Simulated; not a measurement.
Reactions of CH$_{5}$FGeO$_{2}$, SMILES `[OH][GeH]([OH])[CH2]F`.

Isolated molecules relaxed with PBE0-D4/def2-TZVP; ΔE leaves out vibrations. CCSD(T)/CBS is the MP2 limit (def2-TZVPP, def2-QZVPP) plus CCSD(T) − MP2 in def2-TZVPP, frozen cores. This one scheme is used for every species. DFT in def2-TZVPP. For Ge outer-core shells are correlated without core-valence functions, which leaves a few kJ/mol of doubt a bond. Scalar relativity is left out up to krypton. Each species was taken in one conformer, which may not be the lowest.

```json
{"reaction": "`[OH][GeH]([OH])[CH2]F` + `C=C(F)F` → `FCC=C(F)F` + `[OH][GeH2][OH]`", "PBE0-D4 (kJ/mol)": "6", "CCSD(T)/CBS(def2) (kJ/mol)": "9"}
{"reaction": "`[OH][GeH]([OH])[CH2]F` + silanol → `[OH][GeH]([OH])[O][SiH3]` + fluoromethane", "PBE0-D4 (kJ/mol)": "-86", "CCSD(T)/CBS(def2) (kJ/mol)": "-92"}
{"reaction": "`[OH][GeH]([OH])[CH2]F` → fluoromethane + `[OH][Ge][OH]`", "PBE0-D4 (kJ/mol)": "18", "CCSD(T)/CBS(def2) (kJ/mol)": "12"}
{"reaction": "`[OH][GeH]([OH])[CH2]F` → `OCF` + `[OH][GeH]`", "PBE0-D4 (kJ/mol)": "160", "CCSD(T)/CBS(def2) (kJ/mol)": "165"}
{"reaction": "`[OH][GeH]([OH])[CH2]F` + H–F → `[OH][GeH]([OH])[F]` + fluoromethane", "PBE0-D4 (kJ/mol)": "-103", "CCSD(T)/CBS(def2) (kJ/mol)": "-103"}
{"reaction": "`[OH][GeH]([OH])[CH2]F` + H₂ → `[OH][GeH2][OH]` + fluoromethane", "PBE0-D4 (kJ/mol)": "-41", "CCSD(T)/CBS(def2) (kJ/mol)": "-39"}
{"reaction": "`[OH][GeH]([OH])[CH2]F` + `N=CO` → `O/C=N/CF` + `[OH][GeH2][OH]`", "PBE0-D4 (kJ/mol)": "8", "CCSD(T)/CBS(def2) (kJ/mol)": "14"}
{"reaction": "`[OH][GeH]([OH])[CH2]F` → `[CH]F` + `[OH][GeH2][OH]`", "PBE0-D4 (kJ/mol)": "402", "CCSD(T)/CBS(def2) (kJ/mol)": "379"}
```

Largest T1 diagnostic: 0.018, for `[CH]F`.

Wall-clock times of runs on species here (2 to 11 atoms): PBE0-D4/def2-TZVPP single point (16 runs), 0.05 to 6 s each; PBE0-D4/def2-TZVP vibrational analysis (14 runs), 0.15 s to 2.2 min each. They ran on 2 to 4 threads of various AMD EPYC, Arm Neoverse and Intel Xeon processors (where recorded). Some hosts were shared with other jobs. The program was a development build.
